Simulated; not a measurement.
Relaxation of CH8Si3 (intended: SMILES C1[SiH2][SiH2][SiH2]1; unrefined distance-geometry conformer 1). Method: PBE/def2-TZVP, restricted.

Input:
```yaml
crystal:
  periodic: [false, false, false]
  atoms:
    - { symbol: C, position_ang: [-0.863, 0.9698, -0.4126] }
    - { symbol: Si, position_ang: [-0.7736, -0.8958, -0.605] }
    - { symbol: Si, position_ang: [0.6072, -0.9393, 1.1304] }
    - { symbol: Si, position_ang: [0.9741, 0.9229, -0.0242] }
    - { symbol: H, position_ang: [-1.4697, 1.2263, 0.4705] }
    - { symbol: H, position_ang: [-1.1198, 1.5177, -1.3331] }
    - { symbol: H, position_ang: [-2.0426, -1.5874, -0.4273] }
    - { symbol: H, position_ang: [-0.1226, -1.2295, -1.8646] }
    - { symbol: H, position_ang: [1.6707, -1.9332, 1.079] }
    - { symbol: H, position_ang: [-0.0557, -0.7648, 2.4132] }
    - { symbol: H, position_ang: [1.42, 2.0554, 0.7864] }
    - { symbol: H, position_ang: [1.775, 0.6579, -1.2127] }
basis:
  gaussian: { orbitals: def2-TZVP }
hamiltonian:
  xc: pbe
magnetization:
  spin_polarized: false
relax:
  f_tol: 0.004
  max_steps: 150
  escape_saddle: false
```

Output:

```
[...]
the calculation of the forces begins
reference -24787.04652224 eV, -910.9071584289 hartree; 28, 28 occupied and 162, 162 virtual orbitals, 1288 factors
relax step   4: F+E_penalty+E_count = -24787.04647158 eV  Δ(F+E_penalty+E_count) = +2.621e-2 eV  max|allowed force component| = 2.702e-1 eV/Å  Δτ_max = 0.2000 Å  (29 SCF iters, rejected (line search))
these checks for a lower state are left out or cut short: starts, cluster_reference, orbital_swaps, neighbouring_geometries, increment
integrals: 0.12 GiB planned
1288 factors; their error is unknown
mean field: 0.81 GiB planned
mean field -24787.08755027 eV, -910.9086661812 hartree, gradient 7.4e-6 eV, S^2 0.000000; 0 other end points of the search recorded, 0 dependent functions left out
the calculation of the forces begins
reference -24787.08760087 eV, -910.9086680406 hartree; 28, 28 occupied and 162, 162 virtual orbitals, 1288 factors
relax step   5: F+E_penalty+E_count = -24787.08755027 eV  Δ(F+E_penalty+E_count) = -1.487e-2 eV  max|allowed force component| = 1.215e-1 eV/Å  Δτ_max = 0.1000 Å  (28 SCF iters, accepted)
these checks for a lower state are left out or cut short: starts, cluster_reference, orbital_swaps, neighbouring_geometries, increment
integrals: 0.12 GiB planned
1288 factors; their error is unknown
mean field: 0.81 GiB planned
mean field -24787.08347055 eV, -910.9085162540 hartree, gradient 1.3e-5 eV, S^2 0.000000; 0 other end points of the search recorded, 0 dependent functions left out
the calculation of the forces begins
reference -24787.08352123 eV, -910.9085181164 hartree; 28, 28 occupied and 162, 162 virtual orbitals, 1288 factors
relax step   6: F+E_penalty+E_count = -24787.08347055 eV  Δ(F+E_penalty+E_count) = +4.080e-3 eV  max|allowed force component| = 2.572e-1 eV/Å  Δτ_max = 0.1000 Å  (29 SCF iters, rejected (line search))
these checks for a lower state are left out or cut short: starts, cluster_reference, orbital_swaps, neighbouring_geometries, increment
integrals: 0.12 GiB planned
1288 factors; their error is unknown
mean field: 0.81 GiB planned
mean field -24787.09247102 eV, -910.9088470151 hartree, gradient 8.8e-6 eV, S^2 0.000000; 0 other end points of the search recorded, 0 dependent functions left out
the calculation of the forces begins
reference -24787.09252161 eV, -910.9088488743 hartree; 28, 28 occupied and 162, 162 virtual orbitals, 1288 factors
relax step   7: F+E_penalty+E_count = -24787.09247102 eV  Δ(F+E_penalty+E_count) = -4.921e-3 eV  max|allowed force component| = 2.405e-2 eV/Å  Δτ_max = 0.0500 Å  (28 SCF iters, accepted)
these checks for a lower state are left out or cut short: starts, cluster_reference, orbital_swaps, neighbouring_geometries, increment
integrals: 0.12 GiB planned
1288 factors; their error is unknown
mean field: 0.81 GiB planned
mean field evaluation 64: about -24787.0944 eV, gradient 2.0e-1 eV
mean field -24787.09446495 eV, -910.9089202908 hartree, gradient 8.6e-6 eV, S^2 0.000000; 0 other end points of the search recorded, 0 dependent functions left out
the calculation of the forces begins
reference -24787.09451553 eV, -910.9089221498 hartree; 28, 28 occupied and 162, 162 virtual orbitals, 1288 factors
relax step   8: F+E_penalty+E_count = -24787.09446495 eV  Δ(F+E_penalty+E_count) = -1.994e-3 eV  max|allowed force component| = 2.211e-2 eV/Å  Δτ_max = 0.0483 Å  (29 SCF iters, accepted)
these checks for a lower state are left out or cut short: starts, cluster_reference, orbital_swaps, neighbouring_geometries, increment
integrals: 0.12 GiB planned
1288 factors; their error is unknown
mean field: 0.81 GiB planned
mean field -24787.09483726 eV, -910.9089339728 hartree, gradient 8.7e-6 eV, S^2 0.000000; 0 other end points of the search recorded, 0 dependent functions left out
the calculation of the forces begins
reference -24787.09488787 eV, -910.9089358327 hartree; 28, 28 occupied and 162, 162 virtual orbitals, 1288 factors
relax step   9: F+E_penalty+E_count = -24787.09483726 eV  Δ(F+E_penalty+E_count) = -3.723e-4 eV  max|allowed force component| = 1.772e-2 eV/Å  Δτ_max = 0.0314 Å  (29 SCF iters, accepted)
these checks for a lower state are left out or cut short: starts, cluster_reference, orbital_swaps, neighbouring_geometries, increment
integrals: 0.12 GiB planned
1288 factors; their error is unknown
mean field: 0.81 GiB planned
mean field -24787.09481973 eV, -910.9089333288 hartree, gradient 8.8e-6 eV, S^2 0.000000; 0 other end points of the search recorded, 0 dependent functions left out
the calculation of the forces begins
reference -24787.09487032 eV, -910.9089351880 hartree; 28, 28 occupied and 162, 162 virtual orbitals, 1288 factors
relax step  10: F+E_penalty+E_count = -24787.09481973 eV  Δ(F+E_penalty+E_count) = +1.752e-5 eV  max|allowed force component| = 2.712e-2 eV/Å  Δτ_max = 0.0165 Å  (29 SCF iters, rejected (line search))
these checks for a lower state are left out or cut short: starts, cluster_reference, orbital_swaps, neighbouring_geometries, increment
integrals: 0.12 GiB planned
1288 factors; their error is unknown
mean field: 0.81 GiB planned
mean field -24787.09492654 eV, -910.9089372541 hartree, gradient 8.9e-6 eV, S^2 0.000000; 0 other end points of the search recorded, 0 dependent functions left out
the calculation of the forces begins
reference -24787.09497713 eV, -910.9089391133 hartree; 28, 28 occupied and 162, 162 virtual orbitals, 1288 factors
relax step  11: F+E_penalty+E_count = -24787.09492654 eV  Δ(F+E_penalty+E_count) = -8.929e-5 eV  max|allowed force component| = 1.787e-2 eV/Å  Δτ_max = 0.0077 Å  (31 SCF iters, accepted)
these checks for a lower state are left out or cut short: starts, cluster_reference, orbital_swaps, neighbouring_geometries, increment
integrals: 0.12 GiB planned
1288 factors; their error is unknown
mean field: 0.81 GiB planned
mean field -24787.09495533 eV, -910.9089383119 hartree, gradient 1.1e-5 eV, S^2 0.000000; 0 other end points of the search recorded, 0 dependent functions left out
the calculation of the forces begins
reference -24787.09500592 eV, -910.9089401713 hartree; 28, 28 occupied and 162, 162 virtual orbitals, 1288 factors
relax step  12: F+E_penalty+E_count = -24787.09495533 eV  Δ(F+E_penalty+E_count) = -2.878e-5 eV  max|allowed force component| = 5.735e-3 eV/Å  Δτ_max = 0.0036 Å  (23 SCF iters, accepted)
these checks for a lower state are left out or cut short: starts, cluster_reference, orbital_swaps, neighbouring_geometries, increment
integrals: 0.12 GiB planned
1288 factors; their error is unknown
mean field: 0.81 GiB planned
mean field evaluation 96: about -24787.1184 eV, gradient 2.1e-1 eV
mean field -24787.09495973 eV, -910.9089384737 hartree, gradient 9.6e-6 eV, S^2 0.000000; 0 other end points of the search recorded, 0 dependent functions left out
the calculation of the forces begins
reference -24787.09501033 eV, -910.9089403331 hartree; 28, 28 occupied and 162, 162 virtual orbitals, 1288 factors
relax step  13: F+E_penalty+E_count = -24787.09495973 eV  Δ(F+E_penalty+E_count) = -4.404e-6 eV  max|allowed force component| = 1.036e-3 eV/Å  Δτ_max = 0.0015 Å  (21 SCF iters, accepted)
integrals: 0.12 GiB planned
1288 factors; their error is unknown
mean field: 0.81 GiB planned
mean field -24787.09495973 eV, -910.9089384737 hartree, gradient 9.1e-6 eV, S^2 0.000000; 1 other end points of the search recorded, 0 dependent functions left out
the calculation of the forces begins
reference -24787.09501033 eV, -910.9089403331 hartree; 28, 28 occupied and 162, 162 virtual orbitals, 1288 factors
Total energy: -24787.09501033 eV, -910.9089403331 hartree
Atom 0 at    -0.802832     0.951467    -0.553043 Å, force    -0.000698     0.000791     0.000496 eV/Å
Atom 1 at    -0.933168    -0.954984    -0.573032 Å, force    -0.000393    -0.000256     0.000252 eV/Å
Atom 2 at     0.722924    -1.058860     1.106521 Å, force    -0.000004    -0.000129    -0.000089 eV/Å
Atom 3 at     0.991670     1.057656     0.095398 Å, force     0.000336     0.000337    -0.000252 eV/Å
Atom 4 at    -1.483208     1.345749     0.219381 Å, force    -0.000141    -0.000484     0.000644 eV/Å
Atom 5 at    -1.017237     1.469916    -1.496988 Å, force     0.001036    -0.000393    -0.000811 eV/Å
Atom 6 at    -2.307776    -1.515940    -0.361555 Å, force    -0.000236    -0.000177    -0.000010 eV/Å
Atom 7 at    -0.400694    -1.494527    -1.866382 Å, force     0.000013    -0.000067    -0.000159 eV/Å
Atom 8 at     1.806228    -2.090026     1.091803 Å, force    -0.000091     0.000185    -0.000167 eV/Å
Atom 9 at     0.143143    -0.962507     2.486010 Å, force     0.000005    -0.000045     0.000020 eV/Å
Atom 10 at     1.322483     2.279818     0.899036 Å, force    -0.000024     0.000205     0.000091 eV/Å
Atom 11 at     1.958466     0.972239    -1.047150 Å, force     0.000198     0.000034    -0.000016 eV/Å
Dipole moment:    -0.093014     0.091332    -0.007163 e Å
```

Vibrations at the relaxed geometry, end of the output:

```
Atom 4 at    -1.483208     1.345749     0.219381 Å, force    -0.000166    -0.000456     0.000628 eV/Å
Atom 5 at    -1.017237     1.469916    -1.496989 Å, force     0.001041    -0.000397    -0.000813 eV/Å
Atom 6 at    -2.307776    -1.515940    -0.361555 Å, force    -0.000231    -0.000186    -0.000004 eV/Å
Atom 7 at    -0.400694    -1.494527    -1.866382 Å, force    -0.000005    -0.000097    -0.000166 eV/Å
Atom 8 at     1.806228    -2.090026     1.091803 Å, force    -0.000079     0.000184    -0.000197 eV/Å
Atom 9 at     0.143144    -0.962507     2.486010 Å, force    -0.000026    -0.000013     0.000006 eV/Å
Atom 10 at     1.322483     2.279818     0.899036 Å, force    -0.000022     0.000194     0.000097 eV/Å
Atom 11 at     1.958466     0.972239    -1.047150 Å, force     0.000210     0.000049    -0.000010 eV/Å
Dipole moment:    -0.093013     0.091333    -0.007166 e Å
Vibrations: 106.28 241.03 297.86 348.25 386.98 427.35 466.05 514.63 564.76 576.74 616.12 635.08 664.96 689.50 755.35 808.11 883.42 889.95 912.98 937.13 962.15 1344.58 2129.74 2133.59 2140.82 2146.32 2148.87 2166.30 2987.51 3055.76 cm⁻¹, zero-point energy 2.041907 eV
```

Outcome: the intended bonds are there; minimum. Bonds are judged by distance (1.2 times the sum of covalent radii, 1.32 for bridging hydrogen, 1.5 where pieces are held stiffly; atoms across a flat four-ring of two O, N, S or halogen bridges, and doubly bridged s-block atoms, are not joined).
